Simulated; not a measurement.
The numbers below are computed, except where a source is named.
Problem. Valence configurations of Am III (all share [Rn]). Level of theory: scalar-relativistic Kohn-Sham, PBEsol, spin-polarised, spherical densities, point nucleus; open shells are filled with parallel spins first (spin-orbit coupling, left out, can overturn this in heavy ions) (a radial shooting solver on a logarithmic mesh with Libxc functionals). Order these by energy: 5f6 7p1; 5f4 7p3; 5f3.5 6d0.5 7p3; 5f5.5 7p1.5; 5f7; 5f6 6d1; 5f6 6d0.5 7p0.5; 5f5 7p2; 5f6 7s1; 5f6.5 7p0.5.

Solution. From the lowest, in eV above it: 5f7 0.000; 5f6 7s1 3.980; 5f6.5 7p0.5 4.264; 5f6 6d1 4.813; 5f6 6d0.5 7p0.5 7.159; 5f6 7p1 9.604; 5f5.5 7p1.5 16.130; 5f5 7p2 23.941; 5f4 7p3 43.690; 5f3.5 6d0.5 7p3 51.041. NIST lists [Rn] 5f7 as the ground configuration; this level of theory agrees among the configurations tried. The energies are those of spherical high-spin densities, not of single terms.

Time and hardware: 10 timed runs behind this took 0.46 to 0.53 s of wall time each (median 0.48 s), on one thread (processor not recorded).
